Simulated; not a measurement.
Results at the PBE0-D4/def2-TZVP geometry: LUMO energy (ωB97M-V/def2-TZVPP) 1.74 eV; size of the dipole moment (ωB97M-V/def2-TZVPP) 2.71 D; HOMO–LUMO gap (ωB97M-V/def2-TZVPP) 10.19 eV.

Each molecule was computed in one conformer, which needn't be the lowest.

Which molecule gave them?
A. `[CH3][AlH][S]CF`
B. `C=C[Se]C=N`
C. `C=C[SiH](O)I`
D. `[SiH3]C1BO1`

B. The others give `[CH3][AlH][S]CF`: 0.56, 1.78, 10.38; `[SiH3]C1BO1`: 1.27, 1.28, 11.76; `C=C[SiH](O)I`: 1.05, 1.97, 10.71.

Wall-clock times of runs on species here: PBE0-D4/def2-TZVP vibrational analysis (2 runs), 2.2 to 2.5 min each. They ran on 2 to 4 threads of Arm Neoverse V1 or Arm Neoverse V2. Shared hosts; development build.
